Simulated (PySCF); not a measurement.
## One change at a time: excitation energies

Theory: TDDFT wB97X-D/def2-SVPD, vertical, gas phase, core orbitals frozen in the response, def2 core potentials past Kr (PySCF 2.14.0, density-fitted response routines). Geometries: PBE0-D3(BJ)/def2-SVP; one conformer of each isolated species. Triplets are in the Tamm–Dancoff approximation. Atoms past krypton carry core potentials; spin–orbit coupling is left out.

Parent: `C[c-]12->[Zr+]345([Cl])([Cl])([Cl])<-[cH]([cH]->3[cH]->41)[cH]->52` (Zr(C5H4Me)Cl3), with lowest singlet excitation energy 4.60 eV, HOMO–LUMO gap 9.16 eV, HOMO energy -9.54 eV, lowest triplet energy 4.28 eV, LUMO energy -0.38 eV. Its spectrum: 4.60 eV (f 0.001); 4.72 eV (f 0.025); 4.85 eV (f 0.016); 4.87 eV (f 0.014); 5.00 eV (f 0.035).

Shifts from the parent:

```tsv
change	SMILES	Δ S1 (eV)	Δ gap (eV)	Δ HOMO (eV)	Δ T1 (eV)	Δ LUMO (eV)
ligand (all three): Cl to H	[H][Zr+]1234([H])([H])<-[cH]5[cH]->1[cH]->2[c-]->3(C)[cH]->45	-0.38	+0.21	+0.24	-0.33	+0.46
ligand (all three): Cl to NH2	C[c-]12->[Zr+]345([NH2])([NH2])([NH2])<-[cH]([cH]->3[cH]->41)[cH]->52	+0.94	+0.77	+1.25	+0.64	+2.02
ligand (all three): Cl to I	C[c-]12->[Zr+]345([I])([I])([I])<-[cH]([cH]->3[cH]->41)[cH]->52	-0.96	-1.22	+0.67	-0.77	-0.54
```

Task: Predict the same shifts for this change: ligand (all three): Cl to F (`C[c-]12->[Zr+]345([F])([F])([F])<-[cH]([cH]->3[cH]->41)[cH]->52`).

Result: Δ lowest singlet excitation energy +0.92 eV, Δ HOMO–LUMO gap +1.02 eV, Δ HOMO energy +0.18 eV, Δ lowest triplet energy +0.62 eV, Δ LUMO energy +1.20 eV. Spectrum: 5.52 eV (f 0.003); 5.63 eV (f 0.021); 5.72 eV (f 0.005); 5.88 eV (f 0.010); 5.93 eV (f 0.082). S1 falls most with ligand (all three): Cl to I (-0.96 eV), and it rises most with ligand (all three): Cl to NH2 (+0.94 eV). S1 is simply the lowest singlet of each species and needn't be the same kind of state throughout. Over these 4 changes the shifts of S1 and of the HOMO–LUMO gap correlate with r = 0.92.

Lowest levels of each derivative:
- `[H][Zr+]1234([H])([H])<-[cH]5[cH]->1[cH]->2[c-]->3(C)[cH]->45`: 4.22 eV (f 0.000); 4.39 eV (f 0.003); 4.41 eV (f 0.007)
- `C[c-]12->[Zr+]345([NH2])([NH2])([NH2])<-[cH]([cH]->3[cH]->41)[cH]->52`: 5.55 eV (f 0.006); 5.58 eV (f 0.007); 5.59 eV (f 0.003)
- `C[c-]12->[Zr+]345([F])([F])([F])<-[cH]([cH]->3[cH]->41)[cH]->52`: 5.52 eV (f 0.003); 5.63 eV (f 0.021); 5.72 eV (f 0.005)
- `C[c-]12->[Zr+]345([I])([I])([I])<-[cH]([cH]->3[cH]->41)[cH]->52`: 3.65 eV (f 0.000); 3.78 eV (f 0.008); 3.81 eV (f 0.009)

Time and hardware: 5 timed runs behind this (TDDFT wB97X-D/def2-SVPD; inputs of 17 to 23 atoms) took 68 s to 11 min of wall time each (median 4.1 min), on one thread of various Arm Neoverse and Intel Xeon processors. The hosts were shared with other jobs, which can slow a run.
